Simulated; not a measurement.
All-electron atom: Ar4+ in [Ne] 3s2 3p2 (the NIST ground configuration). Method: scalar-relativistic Kohn-Sham, r2SCAN, spin-polarised, spherical densities, finite nucleus; open shells are filled with parallel spins first; meta-GGA in the generalised Kohn-Sham scheme; Fermi nuclear charge, rms radius 3.4274 fm; computed with a radial shooting solver on a logarithmic mesh with Libxc functionals.

Radial electron density D(r) = 4 pi r^2 rho(r):

r (bohr)  D(r) (e/bohr)  spin D(r)
0.008171          2.501   0.000105
0.009213          3.057   0.000142
0.01039           3.717   0.000194
0.01171           4.497   0.000270
0.01321           5.407   0.000379
0.01477           6.382   0.000527
0.01665           7.568   0.000757
0.01878           8.897    0.00110
0.02117           10.36    0.00161
0.02387           11.93    0.00236
0.02691           13.58    0.00349
0.03035           15.25    0.00515
0.03421           16.86    0.00759
0.03858           18.34     0.0112
0.04315           19.50     0.0159
0.04865           20.42     0.0231
0.05485           20.91     0.0332
0.06185           20.91     0.0472
0.06973           20.41     0.0663
0.07862           19.45     0.0915
0.08864           18.17      0.124
0.09995           16.77      0.165
0.1127            15.49      0.214
0.126             14.65      0.266
0.1421            14.34      0.327
0.1602            14.75      0.387
0.1807            15.86      0.439
0.2037            17.46      0.473
0.2297            19.15      0.479
0.259             20.49      0.448
0.292             21.02      0.377
0.3292            20.44      0.271
0.3682            18.84      0.157
0.4151            16.17     0.0468
0.4681            12.93    -0.0148
0.5278            9.664     0.0114
0.595             6.902      0.156
0.6709            4.990      0.427
0.7564            4.004      0.796
0.8529            3.750       1.20
0.9616            3.873       1.56
1.076             3.975       1.78
1.213             3.821       1.81
1.367             3.322       1.64
1.542             2.571       1.32
1.738             1.752      0.934
1.96              1.040      0.577
2.21             0.5321      0.308
2.491            0.2312      0.140
2.809           0.08412     0.0534
3.142           0.02751     0.0183
3.543          0.006777    0.00474
3.994          0.001324   0.000976
4.504         0.0002002   0.000155

D(r) has 3 maxima, at r = 0.0585, 0.292, 1.08 bohr, and minima at 0.141, 0.853 bohr, inside which lie 2.17, 10.44 electrons.

The run behind this took 0.13 s (wall time) on one thread (processor not recorded).
